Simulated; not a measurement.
Input:

Input:
```yaml
crystal:
  periodic: [false, false, false]
  atoms:
    - {symbol: Au, position_ang: [-0.00000000, -0.00000000, -0.20006997]}
    - {symbol: F, position_ang: [0.00000000, 0.00000000, 1.75616975]}
basis:
  gaussian:
    orbitals: def2-TZVPD
hamiltonian:
  xc: {name: LC-wPBE}
output: {forces: true}
```

Problem. What final total energy does it print?

Solution. -235.54840 Eh (LC-wPBE/def2-TZVPD). The basis has 83 functions.
